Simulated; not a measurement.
The gradient vanishes at this geometry of FH5O2Si2 (drawn as O[Si](O)(F)[SiH3]) (point group C1).

```xyz
10

O      0.2688    -0.2113     1.9116
Si     0.6288     0.0203     0.3314
O      1.4967    -1.2590    -0.1699
F      1.4929     1.3670     0.2457
Si    -1.2173     0.2505    -1.0778
H      0.0684     0.5584     2.4466
H      2.1301    -1.6462     0.4383
H     -0.7801     0.4741    -2.4803
H     -2.0276     1.4173    -0.6342
H     -2.0608    -0.9710    -1.0115
```
Charge 0, spin multiplicity 1.

### Question
Is this stationary point a minimum or a saddle point for PBE0/def2-TZVP, restricted as run? Give the evidence from the Hessian.

### Answer
Minimum. Harmonic wavenumbers (cm⁻¹): 92, 135, 142, 206, 217, 293, 309, 350, 484, 520, 522, 771 (the lowest ones).
